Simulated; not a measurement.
Worked example: C2H4Ge + Si2N2H8 → C2H6GeSi + SiN2H6

Gas-phase species: C2H4Ge `C#[C][GeH3]`, singlet; Si2N2H8 `NN([SiH3])[SiH3]`, singlet; C2H6GeSi `[SiH3]C#[C][GeH3]`, singlet; SiN2H6 `NN[SiH3]`, singlet. The partners trade H for SiH3: C–H and N–SiH3 bonds give way to C–SiH3 and N–H.

Shapes, held fixed at every level: PBE0-D4/def2-TZVP. Flexible molecules stand in one conformer, not always the lowest. Programs: an electronic-structure code. Electronic energies: no zero-point or thermal term.

At CCSD(T)/def2-TZVPP; 1 Eh = 2625.50 kJ/mol:

```
 species   energy (Eh)
  C2H4Ge  -2154.002676
 Si2N2H8   -692.247695
C2H6GeSi  -2444.271345
  SiN2H6   -401.971801
```

Task: Work out ΔE of the reaction at this level.

Result: 
1. Products less reactants: (-2444.271345) + (-401.971801) − [(-2154.002676) + (-692.247695)] = 0.007225 Eh = +19.0 kJ/mol.

Other levels give +10.8 (PBE0-D4/def2-TZVPP) to +20.6 kJ/mol (CCSD(T)/def2-SVP). No measured value is set beside it here. Relativity is left out for Ge. Outer-core shells of Ge are correlated, in sets that cover them unevenly.

Time and hardware: 27 timed runs behind this (inputs of 7 to 12 atoms) needed 0.9 to 92 s of wall time each (median 2.7 s), on 2 to 4 threads of AMD EPYC 9R45 or Intel Xeon Platinum 8581C (where recorded). Some hosts were shared with other jobs. The program was a development build.
